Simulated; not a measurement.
Species: Ds. Configuration: [Rn] 5f14 6d8 7s1 6f1 (a chosen configuration; the ground configuration is not known). Method: Dirac Kohn-Sham, PW91, spin-unpolarised, spherical densities, finite nucleus; open shells fill j = l - 1/2 first; Fermi nuclear charge, rms radius 6.05 fm (estimated from 0.836 A^(1/3) + 0.57 fm); computed with a radial shooting solver on a logarithmic mesh with Libxc functionals.

X-ray form factor f0, the Fourier transform of the density (f0(0) = 110):

| sin(theta)/lambda (1/angstrom) | f0 (electrons) |
|---|---|
| 0.05 | 107.703 |
| 0.1 | 104.371 |
| 0.15 | 99.663 |
| 0.2 | 94.428 |
| 0.25 | 89.191 |
| 0.3 | 84.208 |
| 0.4 | 75.276 |
| 0.5 | 67.676 |
| 0.6 | 61.225 |
| 0.8 | 51.098 |
| 1 | 43.740 |
| 1.25 | 37.089 |
| 1.5 | 32.065 |
| 2 | 24.257 |

Timing: the calculation behind this took 0.41 s of wall time on one thread (processor not recorded).
